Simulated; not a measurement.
The numbers below are computed, except where a source is named.
Species: Ds I. Configuration: [Hg] 5f14 6p4 6d9 7s1 7d2 (a chosen configuration; the ground configuration is not known). Code: a radial shooting solver on a logarithmic mesh with Libxc functionals. Model: scalar-relativistic Kohn-Sham, BLYP, spin-polarised, spherical densities, point nucleus; open shells are filled with parallel spins first (spin-orbit coupling, left out, can overturn this in heavy ions).

Unscreened Slater integrals over Kohn-Sham orbitals (hartree). They are taken over the spin-up orbitals.

\begin{tabular}{lr}
integral & value \\ \hline
F0(7d,7d) & 0.13008 \\
F2(7d,7d) & 0.069464 \\
F4(7d,7d) & 0.045902 \\
F0(7d,7s) & 0.16561 \\
G2(7d,7s) & 0.0076119 \\
F0(7d,6d) & 0.16819 \\
F2(7d,6d) & 0.024363 \\
F4(7d,6d) & 0.0087188 \\
G0(7d,6d) & 0.0040984 \\
G2(7d,6d) & 0.0052219 \\
G4(7d,6d) & 0.0042815 \\
F0(7d,6p) & 0.17037 \\
F2(7d,6p) & 0.016387 \\
G1(7d,6p) & 0.0075702 \\
G3(7d,6p) & 0.0051952 \\
F0(7s,7s) & 0.39010 \\
F0(7s,6d) & 0.43780 \\
G2(7s,6d) & 0.15282 \\
F0(7s,6p) & 0.47034 \\
G1(7s,6p) & 0.056669 \\
F0(6d,6d) & 0.53171 \\
F2(6d,6d) & 0.28432 \\
F4(6d,6d) & 0.19111 \\
F0(6d,6p) & 0.60786 \\
F2(6d,6p) & 0.30027 \\
G1(6d,6p) & 0.33694 \\
G3(6d,6p) & 0.21292 \\
F0(6p,6p) & 0.74432 \\
F2(6p,6p) & 0.40879 \\
\end{tabular}

Derived for the open shells (J is the average intra-shell exchange parameter used in DFT+U). 6p: J = F2/5 = 0.08176 hartree. 6d: Racah B = F2/49 - 5 F4/441 = 0.003636 hartree, C = 35 F4/441 = 0.01517 hartree, C/B = 4.17, F4/F2 = 0.672, J = (F2 + F4)/14 = 0.03396 hartree. 7d: Racah B = F2/49 - 5 F4/441 = 0.0008972 hartree, C = 35 F4/441 = 0.003643 hartree, C/B = 4.06, F4/F2 = 0.661, J = (F2 + F4)/14 = 0.008240 hartree.

The calculation behind this needed 0.46 s (wall time) on one thread (processor not recorded).
